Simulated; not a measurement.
Results of a calculation; reference values are marked as such.
The fermium anion Fm- inside a hard spherical wall (all orbitals vanish at R), configuration held at [Rn] 5f13 7s2 and not refilled when levels cross. Code: a radial shooting solver on a logarithmic mesh with Libxc functionals. Model: scalar-relativistic Kohn-Sham, PBE, spin-polarised, spherical densities, finite nucleus; open shells are filled with parallel spins first (spin-orbit coupling, left out, can overturn this in heavy ions); Fermi nuclear charge, rms radius 5.89 fm (estimated from 0.836 A^(1/3) + 0.57 fm). Eigenvalues in eV for spin up, with the zero of energy where the potential of the charges vanishes at infinity; a dash marks a level that is unbound or too diffuse for the functional's potential to be trusted. A positive occupied level is held by the wall or, in an anion where self-interaction has pushed it up, behind a barrier. The pressure on the wall is -dE/dV.

| R (bohr) | E (hartree) | kinetic (hartree) | e(6s) | e(6p) | e(7s) | e(7p, empty) | e(5f) | e(6d, empty) | pressure (GPa) |
|---|---|---|---|---|---|---|---|---|---|
| 12 | -34692.7394 | 42386.575 | -51.036 | -16.782 | 1.128 | - | 3.894 | - | 0.0579 |
| 5 | -34692.3209 | 42388.085 | -44.123 | -10.249 | 9.380 | 17.265 | 10.795 | 13.229 | 33.7 |
| 4 | -34691.6315 | 42390.772 | -39.326 | -5.893 | 18.721 | 32.057 | 15.826 | 19.872 | 180 |
| 3.5 | -34690.7128 | 42394.498 | -34.729 | -1.534 | 29.270 | 47.599 | 20.853 | 26.496 | 507 |
| 3 | -34688.5994 | 42403.004 | -26.786 | 6.630 | 50.160 | 76.304 | 29.869 | 38.654 | 1670 |
| 2.5 | -34683.0540 | 42424.314 | -11.572 | 24.087 | 95.887 | 134.69 | 47.317 | 63.949 | 6720 |
| 2 | -34665.9239 | 42485.803 | 23.831 | 68.668 | 208.53 | 269.72 | 84.485 | 126.09 | 35200 |
| 1.5 | -34597.8026 | 42716.671 | 141.65 | 220.08 | 542.06 | 649.02 | 181.24 | 318.67 | 283000 |

Run times: 8 timed runs behind this needed 0.39 to 1.5 s of wall time each (median 0.42 s), on one thread (processor not recorded).
